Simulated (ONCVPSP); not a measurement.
# Transferability test, ONCV potential for radium

* Element: Ra
* Generator: ONCVPSP 4.0.1
* Type: optimised norm-conserving Vanderbilt (ONCV)
* Functional: LDA (Perdew-Zunger)
* Relativity: scalar-relativistic
* Frozen core: [Xe] 4f14 5d10
* Valence charge: 10
* Reference configuration: 6s2 6p6 7s2
* Partial waves: 6s+7s: rc 3.16 bohr, ncon 4, nbas 8, qcut 3.3 1/bohr, 2 projectors; 6p: rc 3.88 bohr, ncon 4, nbas 8, qcut 3.7 1/bohr, 2 projectors, debl 1.2 Ha; d scattering state at 0.24 Ha: rc 3.60 bohr, ncon 4, nbas 7, qcut 3.4 1/bohr, 2 projectors, debl 3.9 Ha
* Local potential: polynomial inside 2.16 bohr (lpopt 1, dvloc0 0 Ha)
* Core correction: none

In the p channel the program set the typed energies aside and used -0.614, 0.050 Ha. In the d channel the program set the typed energies aside and used 0.050, 3.950 Ha.

Energies are relative to the spin-unpolarised reference configuration 6s2 6p6 7s2; without spin polarisation the order of configurations can differ from experiment.

**Question.** Give the all-electron excitation energy and the error of the potential for: 6s2 6p6 7s1; 6s2 6p6 7s0; 6s2 6p6 7s1.5; 6s2 6p6 6d1 7s1.

**Answer.**

```csv
valence configuration,charge,ΔE all-electron (eV),error AE − PS (meV)
6s2 6p6 7s1,+1,5.646,-1.2
6s2 6p6 7s0,+2,16.002,-5.3
6s2 6p6 7s1.5,+0.5,2.255,-0.4
6s2 6p6 6d1 7s1,0,2.009,-3.6
```

Timing: the ONCVPSP run behind this needed 6.4 s on one thread (processor not recorded).
